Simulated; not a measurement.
The aim was a calculation of F₃Sb (SMILES [F][Sb]([F])[F]), singlet, at a GFN2-xTB geometry (core potentials on Sb) with HF/def2-SVP.

The program was given this input:
Input:
```yaml
crystal:
  atoms:
    - {symbol: Sb, position_ang: [0.00179571, -0.00268353, 0.40263206]}
    - {symbol: F, position_ang: [-1.26106459, -0.92708194, -0.76113086]}
    - {symbol: F, position_ang: [-0.18179938, 1.56028347, -0.74936608]}
    - {symbol: F, position_ang: [1.43268829, -0.61799484, -0.77108473]}
basis:
  gaussian:
    orbitals: def2-SVP
hamiltonian:
  xc: hf
```

It wrote (shortened):

```
Error: YAML parse error: error: line 2 column 3: crystal: missing field `lattice` (a structure is typed as `lattice` and `atoms`, a molecule's as `atoms` in Å alone, or read from a run's directory, `checkpoint`)
 --> <input>:2:3
  |
1 | crystal:
2 |   atoms:
  |   ^ crystal: missing field `lattice` (a structure is typed as `lattice` and `atoms`, a molecule's as `atoms` in Å alone, or read from a run's directory, `checkpoint`)
3 |     - {symbol: Sb, position_ang: [0.00179571, -0.00268353, 0.402632…
4 |     - {symbol: F, position_ang: [-1.26106459, -0.92708194, -0.76113…
  |
```

Problem. Diagnose this run.

Solution. periodic was left out. The program stops before any SCF cycle: `Error: YAML parse error: error: line 2 column 3: crystal: missing field 'lattice' (a structure is typed as 'lattice' and 'atoms', a molecule's as 'atoms' in Å alone, or read from a run's directory, 'checkpoint')`. Mend: periodic: [false, false, false].
```diff
 crystal:
+  periodic: [false, false, false]
   atoms:
```
The mended run converges to -537.38071 Eh.
